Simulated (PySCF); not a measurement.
Cl2Ge, charge +1, doublet, at a GFN2-xTB geometry (a state made from the parent by changing its charge; the spin is typed, not shown lowest).

The PySCF input:
```python
from pyscf import gto, scf, dft, solvent

mol = gto.Mole()
mol.atom = '''
    Ge    0.02808959   -0.03113473    0.53541670
    Cl    1.12695896    1.45231433   -0.48168351
    Cl   -1.17983348   -1.39370778   -0.52615969
'''
mol.basis = '6-31g'
mol.charge = 1
mol.spin = 1
mol.verbose = 4
mol.build()

mf = dft.UKS(mol)
mf.xc = 'pbe0'
mf = mf.PCM()
mf.with_solvent.method = 'IEF-PCM'
mf.with_solvent.eps = 8.93
mf.kernel()
```

Q: What is the computed nuclear repulsion energy (PBE0/6-31G, IEF-PCM(dichloromethane) in PySCF)?

A: 314.8975 Eh

Q: Give the number of basis functions at the level PBE0/6-31G, IEF-PCM(dichloromethane).

A: 53

Neither value depends on the SCF state, the functional or the solvent: the nuclear repulsion follows from the nuclear charges and the geometry, the number of functions from the elements and the basis set.
